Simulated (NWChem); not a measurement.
|  | SMILES | formula | geometry optimised at |
|---|---|---|---|
| A | B1(OC=CO1)O | C2H3BO3 | PBE0/def2-SVP |
| B | C(#N)/C=N/C=O | C3H2N2O | PBE0/def2-SVP |
| C | O=C1N=CC=N1 | C3H2N2O | PBE0/def2-SVP |
| D | CCB(N)F | C2H7BFN | B3LYP/6-31G* (spherical d) |

**Question.** Rank by dipole moment, lowest first, as NWChem gives it at M06-2X/def2-TZVP. Flexible species stand in one conformer each, which need not be the lowest.

**Answer.** A (1.80 D), D (2.19 D), B (2.52 D), C (5.01 D)
